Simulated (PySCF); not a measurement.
Ranking problems on computed properties.

All species are isolated and taken at one optimised geometry, non-relativistic unless stated; the electronic structure was computed with PySCF and density fitting.

The conformers computed, where there is a choice (atom-mapped SMILES and torsion angles):
- `[F:1][Si@H:2]([NH:3][SiH3:4])[C:5]1([NH:6][SiH3:7])[CH2:8][CH2:9]1`: F1–Si2–N3–Si4 50°, F1–Si2–C5–N6 106°, Si2–C5–N6–Si7 -77°
- `[CH3:1][C@H:2]([Cl:3])[CH2:4][CH2:5][CH:6]([SiH3:7])[SiH3:8]`: C1–C2–C4–C5 -173°, C2–C4–C5–C6 178°, C4–C5–C6–Si7 -171°
- `[O:1]=[CH:2]/[C:3]=[CH:4]\[CH:5]1[CH2:6][CH2:7]1`: C3–C4–C5–C6 146°
- `[CH2:1][C@@:2]([F:3])([S:4][CH3:5])[C:6](=[O:7])[O:8][CH3:9]`: C1–C2–S4–C5 -79°, C1–C2–C6–O7 -26°, C2–C6–O8–C9 178°
- `[CH:1]#[C:2][SiH2:3][S:4][Si@@H:5]([CH3:6])[CH2:7][CH:8]=[O:9]`: C2–Si3–S4–Si5 155°, Si3–S4–Si5–C6 53°, S4–Si5–C7–C8 69°, Si5–C7–C8–O9 92°
- `[CH2:1]=[C:2]([CH3:3])[C:4]([F:5])[CH2:6][CH2:7][Cl:8]`: C1–C2–C4–F5 178°, C2–C4–C6–C7 86°, C4–C6–C7–Cl8 -178°
- `[O:1]=[CH:2][N:3][SiH:4]1[CH2:5][SiH2:6][CH2:7]1`: O1–C2–N3–Si4 36°, C2–N3–Si4–C5 166°
- `[SiH3:1][S:2][C@H:3]1[CH:4][O:5][CH2:6]1`: Si1–S2–C3–C4 -28°
- `[CH3:1][NH:2][c:3]1[cH:4][cH:5][c:6]([CH:7][O-:8])[s:9]1`: C1–N2–C3–C4 92°, C5–C6–C7–O8 0°

The conformers of `C[Si@@H]1O[Si@@](Cl)(C=O)[SiH2][SiH2]1` and `C#C[SiH2][C@@H]1COCS[SiH2]1` aren't listed.

Question: Rank by HOMO–LUMO gap, lowest first (PBE0/pcSseg-1 at GFN2-xTB geometries).
A. `F[Si@H](N[SiH3])C1(N[SiH3])CC1`
B. `C[Si@@H]1O[Si@@](Cl)(C=O)[SiH2][SiH2]1`
C. `C#C[SiH2][C@@H]1COCS[SiH2]1`
D. `C(C[C@H](C)Cl)C([SiH3])[SiH3]`

Answer: B (5.05 eV), C (6.53 eV), A (7.01 eV), D (8.69 eV).

Q: By how much do the two ends of that ranking differ?

A: By 3.64 eV, between `C[C@H](Cl)CCC([SiH3])[SiH3]` and `C[Si@@H]1O[Si@@](Cl)(C=O)[SiH2][SiH2]1`.

Question: Rank by smallest rotational constant, highest first (GFN2-xTB).
A. `O=C[N][SiH]1C[SiH2]C1` [radical]
B. `C=C(C)[C](F)CCCl` [radical]
C. `C#C[SiH2]S[Si@@H](C)CC=O`
D. `[SiH3]S[C@H]1[CH]OC1` [radical]
E. `O=C/[C]=C\C1CC1` [radical]
F. `[CH2][C@@](F)(SC)C(=O)OC` [radical]
G. `F[Si@H](N[SiH3])C1(N[SiH3])CC1`
H. `C([SiH3])([SiH3])CC[C@@H](Cl)C`

Answer: D (1.439 GHz), E (1.033 GHz), F (0.902 GHz), A (0.848 GHz), B (0.655 GHz), G (0.522 GHz), H (0.461 GHz), C (0.389 GHz).

Q: Give the two extremes of that set in cm⁻¹.

A: `C#C[SiH2]S[Si@@H](C)CC=O`: 0.0130 cm⁻¹; `[SiH3]S[C@H]1[CH]OC1` [doublet state]: 0.0480 cm⁻¹.

Question: Rank by HOMO energy, lowest first (PBE0/pcSseg-1 at GFN2-xTB geometries).
A. `[Si@]1([SiH2][SiH2][Si@H](C)O1)(C=O)Cl`
B. `C[C@H](Cl)CCC([SiH3])[SiH3]`
C. `[SiH3]N[Si@H](C1(N[SiH3])CC1)F`
D. `C#C[SiH2]S[Si@@H](C)CC=O`

Answer: B (-8.21 eV), D (-7.28 eV), A (-6.98 eV), C (-6.80 eV).

Question: Rank by isotropic g value, lowest first (unrestricted B3LYP/pcH-1, mean-field spin–orbit at GFN2-xTB geometries).
A. `O=C/[C]=C\C1CC1` [radical]
B. `O=C[N][SiH]1C[SiH2]C1` [radical]
C. `C=C(C)[C](F)CCCl` [radical]
D. `CNC1=CC=C([CH][O-])S1` [radical]
E. `[CH2][C@@](F)(SC)C(=O)OC` [radical]

Answer: C (2.00350), E (2.00471), B (2.00485), D (2.00496), A (2.00552).

Cost: 11 timed runs behind this (inputs of 13 to 23 atoms) took 39 s to 2.5 min of wall time each (median 1.8 min), on one thread of various Arm Neoverse and Intel Xeon processors. The hosts were shared, so the times are rough.
